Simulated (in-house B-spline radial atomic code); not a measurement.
A calculation on the berkelium ion Bk⁵⁺: its settings, and results tabulated from the run. Method: scalar-relativistic (X2C) r2SCAN, spin-polarised, spherical fractional occupations, Fermi nucleus of rms radius 5.81532 fm. Calculated with a radial B-spline atomic code at the basis-set limit.

Command:
```bash
python run_scf.py task.json out
```
Settings (nuclear radius in fm, mass in u):
```
Z                97
configuration    [Rn] 5f6
hamiltonian      x2c
method           r2scan
spin_polarised   True
nucleus          fermi
rms_radius       5.81532
atomic_mass      247.07031
speed_of_light   137.035999084
```

Output (hartree, bohr):
```
 radial grid: 70 intervals, B-splines of order 8, outer radius 33.6842 bohr

 iter        energy (Eh)    residual
    1      -32082.878221    2.41e-01
    2      -32082.897927    2.65e-03
    3      -32082.897975    1.48e-03
    4      -32082.897979    7.65e-04
    5      -32082.897980    4.74e-05
    6      -32082.897980    6.61e-06
    7      -32082.897980    9.40e-07

 total energy                    -32082.89798
 kinetic                           40517.7275
 electron-nucleus                 -83771.2280
 Hartree                           11705.4847
 exchange-correlation               -534.8821

 orbital      occ     eigenvalue          <r>       <r^2>       <1/r>       r_max
 1s up      1.000     -4836.8245    0.0116253 0.000197574     159.052    0.006253
 1s down    1.000     -4836.8247    0.0116253 0.000197574     159.052    0.006253
 2s up      1.000      -925.9556    0.0517482  0.00325104     38.4278     0.04419
 2s down    1.000      -925.9558     0.051748  0.00325101     38.4279     0.04419
 2p up      3.000      -762.2142    0.0490624  0.00297256     26.6428      0.0376
 2p down    3.000      -762.2140    0.0490622  0.00297252     26.6429      0.0376
 3s up      1.000      -240.1965     0.135658   0.0212396     13.4232      0.1263
 3s down    1.000      -240.1502     0.135646    0.021236     13.4251      0.1263
 3p up      3.000      -194.9481     0.140517    0.023048     10.3552      0.1296
 3p down    3.000      -194.8998     0.140503   0.0230439     10.3566      0.1295
 3d up      5.000      -155.5442     0.129428   0.0195848     9.25338      0.1067
 3d down    5.000      -155.5070      0.12941   0.0195796     9.25458      0.1067
 4s up      1.000       -65.1734     0.293534   0.0974234     5.61665      0.2808
 4s down    1.000       -65.1528     0.293628   0.0974798     5.61329      0.2809
 4p up      3.000       -50.2694     0.316666    0.114054     4.56523      0.3008
 4p down    3.000       -50.2562      0.31674    0.114093     4.56308      0.3009
 4d up      5.000       -35.3725     0.329674    0.125094     4.03457       0.305
 4d down    5.000       -35.3560      0.32969    0.125075     4.03323      0.3051
 5s up      1.000       -16.7198     0.604325    0.408173     2.46802      0.5774
 5s down    1.000       -16.5911     0.601844    0.404933     2.48363      0.5757
 5p up      3.000       -11.9895     0.677367    0.514652     2.04023      0.6398
 5p down    3.000       -11.8144     0.674368    0.510421     2.05376      0.6375
 4f up      7.000       -20.5265     0.321811    0.120608      3.6741      0.2625
 4f down    7.000       -20.4891     0.321752    0.120501     3.67358      0.2627
 5d up      5.000        -6.9876     0.784734    0.697995     1.69674      0.7176
 5d down    5.000        -6.7767     0.782518    0.695224     1.70591      0.7146
 6s up      1.000        -4.2566      1.27778     1.81734     1.07308       1.194
 6s down    1.000        -4.1024      1.29837     1.87717        1.05       1.203
 6p up      3.000        -2.9879      1.51463     2.55638    0.863178       1.397
 6p down    3.000        -2.8838      1.54251     2.64993    0.842198       1.412
 5f up      6.000        -2.4436      1.06484     1.33186     1.22163      0.8711
```

Time taken, with all properties: 0.53 s on 1 thread of Arm Neoverse V2, on a shared host.

One-electron X2C: radii and densities carry no picture-change correction, so inner-shell <1/r> comes out high (for 1s by about 2 % at Z = 33, 5 % at 54, 10 % at 75, 30 % at 118) and <r> low.
